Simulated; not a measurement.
Values are calculated unless marked as measured or tabulated.
Species: neutral tennessine. Configuration: [Rn] 5f14 6d10 7s2 7p5 (a chosen configuration; the ground configuration is not known).

Level of theory: scalar-relativistic Kohn-Sham, exchange-only LDA, spin-polarised, spherical densities, finite nucleus; open shells are filled with parallel spins first (spin-orbit coupling, left out, can overturn this in heavy ions); Fermi nuclear charge, rms radius 6.13 fm (estimated from 0.836 A^(1/3) + 0.57 fm) (a radial shooting solver on a logarithmic mesh with Libxc functionals).

Energy parts (eV):
part                   energy
total             -1438133.57
kinetic            1986857.46
electron-nucleus  -3908071.53
Hartree             502280.00
exchange            -19199.50

Orbitals (lengths in bohr, moments of r in powers of bohr; <r^-3> diverges for s and p1/2):
orbital  occ.  eigenvalue (eV)  <r^-3>
1s up       1        -217113.7       -
1s down     1        -217113.7       -
2s up       1        -45237.10       -
2s down     1        -45237.09       -
2p up       3        -32813.44  144400
2p down     3        -32813.43  144400
3s up       1        -12266.29       -
3s down     1        -12266.29       -
3p up       3        -8973.748   38760
3p down     3        -8973.742   38760
3d up       5        -7159.896    3163
3d down     5        -7159.890    3163
4s up       1        -3592.956       -
4s down     1        -3592.948       -
4p up       3        -2529.868   11470
4p down     3        -2529.860   11470
4d up       5        -1841.847   888.3
4d down     5        -1841.838   888.3
4f up       7        -1227.192   208.5
4f down     7        -1227.183   208.5
5s up       1        -983.3214       -
5s down     1        -983.3071       -
5p up       3        -624.0689    3410
5p down     3        -624.0538    3410
5d up       5        -368.7002   236.8
5d down     5        -368.6815   236.8
6s up       1        -205.0200       -
6s down     1        -204.9827       -
5f up       7        -138.6120   43.14
5f down     7        -138.5878   43.15
6p up       3        -101.8992   774.7
6p down     3        -101.8522   775.0
6d up       5         -30.0483   37.31
6d down     5         -29.8957   37.53
7s up       1         -23.7662       -
7s down     1         -23.3403       -
7p up       3          -5.5778   77.23
7p down     2          -4.9466   77.15

The highest occupied level is 7p down at -4.947 eV. The electron density at the nucleus is 6.484e+07 e/bohr^3 (large components only). Spin moment in Bohr magnetons: 1. The spin density at the nucleus is -72.48 e/bohr^3 (1s -2.22, 2s 0.92, 3s 0.43, 4s -0.03, 5s 0.03, 6s -0.78, 7s -70.84). The density falls to 0.001 e/bohr^3 at r = 4.90 bohr.

Cost: the calculation behind this needed 3.1 s on one thread (processor not recorded).
